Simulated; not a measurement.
B3+, 2 electrons, occupied as 1s1 2p1 (not the ground configuration). Method: non-relativistic Kohn-Sham, PBE, spin-unpolarised, spherical densities, point nucleus; computed with a radial shooting solver on a logarithmic mesh with Libxc functionals.

Unscreened Slater integrals over Kohn-Sham orbitals (hartree). Empty in this configuration: 2s.

F0(2p,2p): 0.74067
F2(2p,2p): 0.35291
F0(2p,1s): 1.0103
G1(2p,1s): 0.16423
F0(2p,2s): 0.68794
G1(2p,2s): 0.40203
F0(1s,1s): 3.0562
F0(1s,2s): 0.91416
G0(1s,2s): 0.084233
F0(2s,2s): 0.65358

Derived for the open shells (J is the average intra-shell exchange parameter used in DFT+U). 2p: J = F2/5 = 0.07058 hartree.

Time and hardware: the run behind this took 0.03 s on one thread (processor not recorded).
